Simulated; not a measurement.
Ga(H)(F)2(NH3) (F2GaH4N), SMILES N.[F][GaH][F] (of its parts, which are bonded in the computed structure), neutral, multiplicity 1.

Geometry: ωB97X-D3(BJ)/def2-SVP.

Two levels are set side by side: PBE/def2-SVPD and PBE0/def2-SVPD. Energy differences of separate SCF runs at the same geometry; the states with an electron removed or added have multiplicity 2 and 2. Differences are taken from unrounded values.

```json
[
 {"quantity": "vertical ionisation energy (eV)", "PBE": "10.85"},
 {"quantity": "vertical singlet–triplet gap (eV)", "PBE": "6.66"}
]
```

Question: These are the PBE values. What does PBE0 give? (An estimate is asked for; the answer gives what the named calculation found.)

Answer: 
```json
[
 {"quantity": "vertical ionisation energy (eV)", "PBE0": "11.44", "PBE minus PBE0": "-0.60"},
 {"quantity": "vertical singlet–triplet gap (eV)", "PBE0": "7.43", "PBE minus PBE0": "-0.77"}
]
```
